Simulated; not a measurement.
Results at the PBE0-D4/def2-TZVP geometry: LUMO energy (PBE/def2-TZVPP) -1.41 eV; LUMO energy (PBE0/def2-TZVPP) -0.39 eV; size of the dipole moment (ωB97M-V/def2-TZVPP) 2.96 D.

Each molecule was computed in one conformer, which needn't be the lowest.

Q: Which molecule gave them?
A. `NC=C=C(F)F`
B. `CSCN`
C. `F/[C]([AlH2])=C\[SiH3]`
D. `FCC1=C(F)N1`

A: D. The others give `F/[C]([AlH2])=C\[SiH3]`: -2.91, -2.13, 1.39; `NC=C=C(F)F`: -0.93, 0.02, 3.83; `CSCN`: -0.01, 0.86, 1.50.

Wall-clock time of a run on species here: PBE0-D4/def2-TZVP vibrational analysis, 3.2 min. It ran on 2 threads of Arm Neoverse V1. Shared host; development build.
